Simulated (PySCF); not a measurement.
Gas-phase equilibrium of 1 mol NF3, 23 mol H2O at 2500 K and 1.01 bar, among 26 species (NH, O2, F2, N2, O, NO, F, HO2, HOF, H2O, H, FO, H2O2, O3, HF, H2, N2H2, NH2OH, N, N2O, NH3, F2O, NO2, NF3, NH2, OH). Only gases are allowed; each row takes one source of thermochemistry for all species, and Cantera finds the minimum.

Computed with PySCF and rigid-rotor harmonic-oscillator thermochemistry at 1 bar. Table values come from the NASA 1993 polynomials. † marks an energy on the PBE0/def2-TZVP geometry and frequencies. MP2 and CCSD(T) freeze the core. Open shells (unrestricted) among the columns below: O2 (multiplicity 3), O (multiplicity 3, electronic degeneracy 9), H (multiplicity 2), OH (multiplicity 2, electronic degeneracy 4); the rest are closed-shell singlets. Spin-orbit splitting is ignored; it lowers the true energy and changes the entropy of O, OH. MP2 isn't extrapolated to the basis-set limit. CCSD(T) isn't extrapolated to the basis-set limit. The harmonic model lacks anharmonicity and excited electronic states, which grow with temperature; levels with a mode under 35 cm⁻¹ are left out. The table's entry may be an old estimate for OH (not checked at source).

Molecules larger than those listed are left out. Also missing: (HF)n, which can matter at low temperature or high pressure. Table species left out: FO2, HNO, HNO2, HNO3, H2F2, H3F3, H4F4, NF, NF2, NO3, N2H4.

Mole fractions:

```json
[
 {"thermochemistry": "table", "x H2O": "0.78", "x H2": "0.025", "x HF": "0.11", "x O2": "0.034", "x OH": "0.025", "x H": "0.0040", "x N2": "0.018", "x O": "0.0026"},
 {"thermochemistry": "BLYP/def2-TZVP†", "x H2O": "0.64", "x H2": "0.12", "x HF": "0.11", "x O2": "0.079", "x OH": "0.027", "x H": "0.0091", "x N2": "0.017", "x O": "0.0010"},
 {"thermochemistry": "CCSD(T)/def2-SVP†", "x H2O": "0.66", "x H2": "0.084", "x HF": "0.11", "x O2": "0.053", "x OH": "0.048", "x H": "0.014", "x N2": "0.017", "x O": "0.012"},
 {"thermochemistry": "MP2/def2-SVP†", "x H2O": "0.71", "x H2": "0.062", "x HF": "0.11", "x O2": "0.056", "x OH": "0.022", "x H": "0.020", "x N2": "0.018", "x O": "0.0041"},
 {"thermochemistry": "MP2/def2-TZVPP†", "x H2O": "0.79", "x H2": "0.020", "x HF": "0.11", "x O2": "0.035", "x OH": "0.016", "x H": "0.0068", "x N2": "0.019", "x O": "0.0018"},
 {"thermochemistry": "PBE0/def2-QZVP†", "x H2O": "0.75", "x H2": "0.038", "x HF": "0.11", "x O2": "0.039", "x OH": "0.033", "x H": "0.0085", "x N2": "0.018", "x O": "0.0021"},
 {"thermochemistry": "r2SCAN/def2-TZVP†", "x H2O": "0.68", "x H2": "0.087", "x HF": "0.11", "x O2": "0.063", "x OH": "0.036", "x H": "0.0096", "x N2": "0.017", "x O": "0.0016"}
]
```
The most sensitive of these is O: it spans a factor of 10^1.1 over these rows; at this temperature one factor of ten is RT ln 10 = 48 kJ/mol.
